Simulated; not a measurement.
Program: an electronic-structure code.

Basis-set series for CH3BF2O, SMILES `COB(F)F`. The species carries charge 0 and has multiplicity 1. All single points use the PBE0-D4/def2-TZVP geometry. It is one conformer, not always the lowest.

```xyz
8

C    -0.0332   -1.0848   -0.1141
O     0.6572    0.1385   -0.2977
B     0.1533    1.3173    0.0845
F     0.8575    2.4154   -0.1201
F    -1.0342    1.4421    0.6668
H    -0.1799   -1.5512   -1.0893
H     0.5810   -1.7414    0.5037
H    -1.0018   -0.9359    0.3663
```

```tsv
functional	basis	functions	energy (Eh)	HOMO (eV)	LUMO (eV)
PBE0-D4	def2-TZVPP	197	-339.63576	-9.43	0.76
PBE0-D4	def2-QZVPP	375	-339.65418	-9.45	0.61
ωB97M-V	def2-TZVPP	197	-339.88879	-11.83	2.02
ωB97M-V	def2-QZVPP	375	-339.90627	-11.85	1.72
```

**Question.** Give the rows for def2-SVP. (Best estimate.)

**Answer.** The calculation gave: 
```json
{"functional": "PBE0-D4", "basis": "def2-SVP", "functions": "85", "energy (Eh)": "-339.23076", "HOMO (eV)": "-9.30", "LUMO (eV)": "1.75"}
{"functional": "ωB97M-V", "basis": "def2-SVP", "functions": "85", "energy (Eh)": "-339.47464", "HOMO (eV)": "-11.69", "LUMO (eV)": "3.38"}
```

Positive LUMOs are unbound and depend on the basis.

Wall-clock times of runs on this molecule (8 atoms): PBE0-D4/def2-SVP single point, 0.95 s; wB97M-V/def2-SVP single point, 4.2 s; PBE0-D4/def2-QZVPP single point, 9.5 s; wB97M-V/def2-TZVPP single point, 11 s; wB97M-V/def2-QZVPP single point, 20 s; PBE0-D4/def2-TZVP vibrational analysis, 1.9 min. They ran on 2 threads (processor not recorded). The program was a development build.
